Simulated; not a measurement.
Results of a calculation; reference values are marked as such.
Problem. All-electron atom: Es III in [Rn] 5f11. Code: a radial shooting solver on a logarithmic mesh with Libxc functionals. Model: Dirac Kohn-Sham, BP86, spin-unpolarised, spherical densities, finite nucleus; open shells fill j = l - 1/2 first; Fermi nuclear charge, rms radius 5.85 fm (estimated from 0.836 A^(1/3) + 0.57 fm). Some entries of the table are withheld. Estimate them.

orbital  occ.  eigenvalue (eV)  <r> (bohr)  <r^2> (bohr^2)
1s1/2       2        -138614.3     0.01220       0.0002116
2s1/2       2        -26648.72     0.05031        0.003075
2p1/2       2        -25803.26     0.04024        0.002077
2p3/2       4        -20252.56     0.05148        0.003233
3s1/2       2        -6890.609      0.1315         0.01996
3p1/2       2        -6495.003      0.1229         0.01776
3p3/2       4        -5191.718      0.1430         0.02379
3d3/2       4        -4566.174      0.1227         0.01768
3d5/2       6        -4313.819      0.1285         0.01926
4s1/2       2        -1837.387      0.2839         0.09117
4p1/2       2        -1653.146      0.2808         0.08996
4p3/2       4        -1301.027      0.3193          0.1158
4d3/2       4              (1)      0.3132          0.1130
4d5/2       6              (2)      0.3243          0.1209
4f5/2       6        -561.6409      0.3076          0.1100
4f7/2       8        -544.2944      0.3129          0.1137
5s1/2       2        -430.3503      0.5787          0.3746
5p1/2       2        -354.5798      0.5964          0.3997
5p3/2       4        -264.2612      0.6775          0.5155
5d3/2       4        -153.1280      0.7430             (3)
5d5/2       6        -139.7451      0.7710             (4)
6s1/2       2         -72.1175       1.281           1.837
6p1/2       2         -49.7677       1.429           2.299
6p3/2       4         -35.9686       1.699           3.254
5f5/2       6         -19.7778       1.128           1.571
5f7/2       5         -17.9897       1.170           1.703

Solution. 
(1) 4d3/2 eigenvalue (eV): -1009.090
(2) 4d5/2 eigenvalue (eV): -946.2243
(3) 5d3/2 <r^2> (bohr^2): 0.6272
(4) 5d5/2 <r^2> (bohr^2): 0.6755

Timing: the calculation behind this needed 0.3 s (wall time) on one thread of Intel Xeon Platinum 8259CL. The host was shared with other jobs, which can slow a run.
